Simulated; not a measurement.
All-electron atom: Re+ in [Xe] 4f14 5d5 6p1 (not the ground configuration). All-electron calculation, scalar-relativistic Kohn-Sham, PBEsol, spin-polarised, spherical densities, finite nucleus; open shells are filled with parallel spins first (spin-orbit coupling, left out, can overturn this in heavy ions); Fermi nuclear charge, rms radius 5.3698 fm. Program: a radial shooting solver on a logarithmic mesh with Libxc functionals.

Unscreened Slater integrals over Kohn-Sham orbitals (hartree). They are taken over the spin-up orbitals.

integral       value
F0(6p,6p)    0.24991
F2(6p,6p)    0.13529
F0(6p,5d)    0.30429
F2(6p,5d)    0.10469
G1(6p,5d)   0.057445
G3(6p,5d)   0.044187
F0(6p,4f)    0.33206
F2(6p,4f)   0.032828
G2(6p,4f)  0.0081244
G4(6p,4f)  0.0073836
F0(6p,5p)    0.31820
F2(6p,5p)   0.070121
G0(6p,5p)   0.012877
G2(6p,5p)   0.017251
F0(5d,5d)    0.50035
F2(5d,5d)    0.25643
F4(5d,5d)    0.16799
F0(5d,4f)    0.65362
F2(5d,4f)    0.14463
F4(5d,4f)   0.066757
G1(5d,4f)   0.053062
G3(5d,4f)   0.046671
G5(5d,4f)   0.036473
F0(5d,5p)    0.58570
F2(5d,5p)    0.27909
G1(5d,5p)    0.32762
G3(5d,5p)    0.20137
F0(4f,4f)     1.5814
F2(4f,4f)    0.76757
F4(4f,4f)    0.48492
F6(4f,4f)    0.34983
F0(4f,5p)    0.91128
F2(4f,5p)    0.28780
G2(4f,5p)    0.12352
G4(4f,5p)    0.10035
F0(5p,5p)    0.74268
F2(5p,5p)    0.39988

Derived for the open shells (J is the average intra-shell exchange parameter used in DFT+U). 5d: Racah B = F2/49 - 5 F4/441 = 0.003329 hartree, C = 35 F4/441 = 0.01333 hartree, C/B = 4.01, F4/F2 = 0.655, J = (F2 + F4)/14 = 0.03032 hartree. 6p: J = F2/5 = 0.02706 hartree.

Timing: the run behind this took 0.27 s (wall time) on one thread (processor not recorded).
